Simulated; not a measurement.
Reactions of CH₅BF₂Si, SMILES `C[SiH2]B(F)F`.

Program: an electronic-structure code. Geometries: PBE0-D4/def2-TZVP. ΔE: electronic, gas phase. CCSD(T)/CBS is the MP2 limit (def2-TZVPP, def2-QZVPP) plus CCSD(T) − MP2 in def2-TZVPP, frozen cores. This one scheme is used for every species. Double bonds are as drawn, so ΔE can hold a change between cis and trans. Functionals use def2-TZVPP. For Br outer-core shells are correlated without core-valence functions, which leaves a few kJ/mol of doubt a bond. Scalar relativity is left out up to krypton. One conformer a species, not always the lowest.

```json
{"reaction": "`C[SiH2]B(F)F` + `C=C[SiH2][SiH2]F` → `C[SiH2][SiH2][SiH2]F` + `C=CB(F)F`", "HF/CBS(def2) (kJ/mol)": "-55", "PBE0-D4 (kJ/mol)": "-63", "CCSD(T)/CBS(def2) (kJ/mol)": "-56"}
{"reaction": "`C[SiH2]B(F)F` + `C[NH][ZnH]` → `C[N](C)[ZnH]` + `FB(F)[SiH3]`", "HF/CBS(def2) (kJ/mol)": "69", "PBE0-D4 (kJ/mol)": "69", "CCSD(T)/CBS(def2) (kJ/mol)": "71"}
{"reaction": "`C[SiH2]B(F)F` + H–F → `FB(F)F` + `C[SiH3]`", "HF/CBS(def2) (kJ/mol)": "-194", "PBE0-D4 (kJ/mol)": "-154", "CCSD(T)/CBS(def2) (kJ/mol)": "-157"}
{"reaction": "`C[SiH2]B(F)F` + `FC(F)F` → `FB(F)C(F)(F)F` + `C[SiH3]`", "HF/CBS(def2) (kJ/mol)": "7", "PBE0-D4 (kJ/mol)": "14", "CCSD(T)/CBS(def2) (kJ/mol)": "12"}
{"reaction": "`C[SiH2]B(F)F` + `C=CC` → `C=CCB(F)F` + `C[SiH3]`", "HF/CBS(def2) (kJ/mol)": "-37", "PBE0-D4 (kJ/mol)": "-26", "CCSD(T)/CBS(def2) (kJ/mol)": "-30"}
{"reaction": "`C[SiH2]B(F)F` + `BN[SiH3]` → `BN([SiH3])[SiH2]C` + `FBF`", "HF/CBS(def2) (kJ/mol)": "-78", "PBE0-D4 (kJ/mol)": "-62", "CCSD(T)/CBS(def2) (kJ/mol)": "-75"}
{"reaction": "`C[SiH2]B(F)F` + `F/C=C(\\F)Br` → `FB(F)Br` + `C[SiH2]/C(F)=C\\F`", "HF/CBS(def2) (kJ/mol)": "-165", "PBE0-D4 (kJ/mol)": "-145", "CCSD(T)/CBS(def2) (kJ/mol)": "-153"}
{"reaction": "`C[SiH2]B(F)F` + CH₃NH₂ → `CNC` + `FB(F)[SiH3]`", "HF/CBS(def2) (kJ/mol)": "60", "PBE0-D4 (kJ/mol)": "67", "CCSD(T)/CBS(def2) (kJ/mol)": "68"}
{"reaction": "`C[SiH2]B(F)F` + `[SiH3]BOC[SiH3]` → `C[SiH2]OB[SiH3]` + `FB(F)C[SiH3]`", "HF/CBS(def2) (kJ/mol)": "-266", "PBE0-D4 (kJ/mol)": "-230", "CCSD(T)/CBS(def2) (kJ/mol)": "-244"}
{"reaction": "`C[SiH2]B(F)F` + `[NH2][ZnH]` → `C[SiH2][Zn][NH2]` + `FBF`", "HF/CBS(def2) (kJ/mol)": "-45", "PBE0-D4 (kJ/mol)": "-45", "CCSD(T)/CBS(def2) (kJ/mol)": "-48"}
```

Largest T1 diagnostic: 0.016, for `[NH2][ZnH]`.

Wall-clock times of runs on species here (2 to 15 atoms): PBE0-D4/def2-TZVPP single point (27 runs), 0.15 to 7.5 s each on 2 to 4 threads, plus one NVIDIA H100 GPU for 2 of the runs; PBE0-D4/def2-TZVP relaxation (27 runs), 0.76 s to 2.9 min each on 2 to 4 threads, plus one NVIDIA H100 GPU for 2 of the runs; CCSD(T)/def2-TZVPP single point (23 runs), 0.25 s to 18 min each on 2 to 4 threads, plus one NVIDIA H100 GPU for 2 of the runs; PBE0-D4/def2-TZVP vibrational analysis (21 runs), 1.2 s to 4.9 min each on 2 to 4 threads, plus one NVIDIA H100 GPU for one of the runs. They ran on various AMD EPYC, Arm Neoverse and Intel Xeon processors (where recorded). Some hosts and some GPUs were shared, and the program was a development build.
